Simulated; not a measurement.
Values are calculated unless marked as measured or tabulated.
All-electron atom: Pu II in [Rn] 5f5.5 7s1.5 (fractional occupations, a model configuration).

Level of theory: Dirac Kohn-Sham, PBE, spin-unpolarised, spherical densities, finite nucleus; open shells are shared between the two j in proportion to 2j + 1; Fermi nuclear charge, rms radius 5.8948 fm (a radial shooting solver on a logarithmic mesh with Libxc functionals).

Energy parts (Ry):
total: -59338.8497
kinetic: 73411.5241
electron-nucleus: -153777.9878
Hartree: 22023.2902
exchange-correlation: -995.6762

Orbitals (lengths in bohr, moments of r in powers of bohr; <r^-3> diverges for s and p1/2; r(max) is where P^2 peaks; r(90%) holds 90 % of the orbital's charge):
orbital     occ.  eigenvalue (Ry)  <r^-3>  r(90%)      <r^2>    r(max)
1s1/2          2        -8957.843       -  0.0246  0.0002466  0.007818
2s1/2          2        -1687.277       -  0.0867   0.003618   0.04700
2p1/2          2        -1630.188       -  0.0749   0.002477   0.03331
2p3/2          4        -1317.026   38220  0.0888   0.003639   0.04250
3s1/2          2        -429.2800       -   0.211    0.02341    0.1328
3p1/2          2        -402.8402       -   0.202    0.02096    0.1227
3p3/2          4        -330.2787    9569   0.229    0.02705    0.1409
3d3/2          4        -287.9825    1707   0.204    0.02024    0.1081
3d5/2          6        -273.4327    1297   0.211    0.02186    0.1130
4s1/2          2        -111.1289       -   0.443     0.1081    0.2951
4p1/2          2        -99.04538       -   0.445     0.1074    0.2907
4p3/2          4        -79.92273    2555   0.497     0.1344    0.3258
4d3/2          4        -60.58027   429.5   0.503     0.1330    0.3132
4d5/2          6        -57.08589   317.3   0.518     0.1415    0.3232
4f5/2          6        -31.64059   79.39   0.523     0.1335    0.2735
4f7/2          8        -30.71291   74.09   0.530     0.1376    0.2779
5s1/2          2        -25.28042       -   0.903     0.4584    0.6099
5p1/2          2        -20.49718       -   0.945     0.4952    0.6259
5p3/2          4        -15.85412   617.6    1.06     0.6202    0.6979
5d3/2          4         -8.81458   86.62    1.20     0.7777    0.7501
5d5/2          6         -8.12297   63.00    1.24     0.8313    0.7734
6s1/2          2         -4.18627       -    2.01      2.234     1.294
6p1/2          2         -2.79576       -    2.28      2.807     1.410
6p3/2          4         -2.05102   93.84    2.64      3.759     1.610
5f5/2    2.35714         -0.79418   7.137    2.19      2.247    0.9782
5f7/2    3.14286         -0.71567   6.424    2.28      2.424    0.9983
7s1/2        1.5         -0.70279       -    5.30      15.16     3.250

The highest occupied level is 7s1/2 at -9.562 eV. The electron density at the nucleus is 7.245e+06 e/bohr^3. The density falls to 0.001 e/bohr^3 at r = 4.77 bohr.

Cost: the run behind this took 0.19 s of wall time on one thread (processor not recorded).
